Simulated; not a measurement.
A first, cheap relaxation of C₂H₂BNSe, SMILES `B1N=C=C[Se]1`.

```yaml
crystal:
  periodic: [false, false, false]
  atoms:
    - {symbol: B, position_ang: [-0.824900, 0.751100, 0.461600]}
    - {symbol: N, position_ang: [-1.119800, -0.697300, 0.644900]}
    - {symbol: C, position_ang: [-0.047800, -0.949400, 0.087600]}
    - {symbol: C, position_ang: [1.184200, -0.721100, -0.474900]}
    - {symbol: Se, position_ang: [0.970800, 1.176300, -0.428700]}
    - {symbol: H, position_ang: [-1.493400, 1.622400, 1.043900]}
    - {symbol: H, position_ang: [1.392000, -1.250100, -1.380200]}
basis:
  gaussian: {orbitals: def2-SVP}
hamiltonian: {xc: pbe, dispersion: d4}
relax: {f_tol: 0.03, max_steps: 200}
```

```sh
$ dft run in.yaml --threads 2 --pin off --events-out ev --progress --plain --max-ram 4352MiB
```

Output, abridged:

```
Functional definition: PBE
mean field -69593.94488157 eV, -2557.5303019274 hartree, gradient 2.5e-5 eV, S^2 0.000000; 0 other end points of the search recorded, 0 dependent functions left out
relax step   1: F+E_penalty+E_count = -69594.14386974 eV  Δ(F+E_penalty+E_count) = +0.000e0 eV  max|allowed force component| = 2.421e0 eV/Å  Δτ_max = 0.0000 Å  (31 SCF iters, accepted)
mean field -69594.11276670 eV, -2557.5364715922 hartree, gradient 6.0e-6 eV, S^2 0.000000; 0 other end points of the search recorded, 0 dependent functions left out
relax step   2: F+E_penalty+E_count = -69594.31162687 eV  Δ(F+E_penalty+E_count) = -1.678e-1 eV  max|allowed force component| = 1.059e0 eV/Å  Δτ_max = 0.1453 Å  (31 SCF iters, accepted)
mean field -69594.18362072 eV, -2557.5390754296 hartree, gradient 2.5e-5 eV, S^2 0.000000; 0 other end points of the search recorded, 0 dependent functions left out
relax step   3: F+E_penalty+E_count = -69594.38237521 eV  Δ(F+E_penalty+E_count) = -7.075e-2 eV  max|allowed force component| = 6.672e-1 eV/Å  Δτ_max = 0.0560 Å  (31 SCF iters, accepted)
mean field -69594.24463313 eV, -2557.5413175944 hartree, gradient 8.9e-6 eV, S^2 0.000000; 0 other end points of the search recorded, 0 dependent functions left out
relax step   4: F+E_penalty+E_count = -69594.44389335 eV  Δ(F+E_penalty+E_count) = -6.152e-2 eV  max|allowed force component| = 8.562e-1 eV/Å  Δτ_max = 0.1999 Å  (37 SCF iters, accepted)
mean field -69594.30490356 eV, -2557.5435324919 hartree, gradient 2.0e-5 eV, S^2 0.000000; 0 other end points of the search recorded, 0 dependent functions left out
relax step   5: F+E_penalty+E_count = -69594.50371553 eV  Δ(F+E_penalty+E_count) = -5.982e-2 eV  max|allowed force component| = 1.828e-1 eV/Å  Δτ_max = 0.1340 Å  (31 SCF iters, accepted)
mean field -69594.30738839 eV, -2557.5436238075 hartree, gradient 1.6e-5 eV, S^2 0.000000; 0 other end points of the search recorded, 0 dependent functions left out
relax step   6: F+E_penalty+E_count = -69594.50603859 eV  Δ(F+E_penalty+E_count) = -2.323e-3 eV  max|allowed force component| = 3.066e-1 eV/Å  Δτ_max = 0.0260 Å  (33 SCF iters, accepted)
mean field -69594.30933211 eV, -2557.5436952381 hartree, gradient 1.4e-5 eV, S^2 0.000000; 0 other end points of the search recorded, 0 dependent functions left out
relax step   7: F+E_penalty+E_count = -69594.50802680 eV  Δ(F+E_penalty+E_count) = -1.988e-3 eV  max|allowed force component| = 2.248e-2 eV/Å  Δτ_max = 0.0092 Å  (34 SCF iters, accepted)
mean field -69594.30933211 eV, -2557.5436952381 hartree, gradient 1.5e-5 eV, S^2 0.000000; 1 other end points of the search recorded, 0 dependent functions left out
Total energy: -69594.50805632 eV, -2557.5509982180 hartree
Atom 0 at    -0.823813     0.791136     0.602027 Å, force     0.020877    -0.002312    -0.013639 eV/Å
Atom 1 at    -1.107504    -0.632004     0.672775 Å, force    -0.022478     0.009894     0.015376 eV/Å
Atom 2 at    -0.114334    -0.985408    -0.004884 Å, force     0.001030    -0.022357    -0.001542 eV/Å
Atom 3 at     0.987198    -0.759925    -0.706421 Å, force     0.016184     0.018360    -0.009870 eV/Å
Atom 4 at     0.855366     1.175137    -0.464714 Å, force    -0.005239    -0.010682     0.003178 eV/Å
Atom 5 at    -1.476930     1.676499     1.100615 Å, force    -0.011181     0.007276     0.007314 eV/Å
Atom 6 at     1.741117    -1.333536    -1.245197 Å, force     0.000807    -0.000179    -0.000817 eV/Å
Dipole moment:     0.312218    -0.126675    -0.214261 e Å
```

Hardware: 2 threads of an Arm Neoverse V2 on a shared host. Wall time 15 s, peak host memory 0.15 GiB.
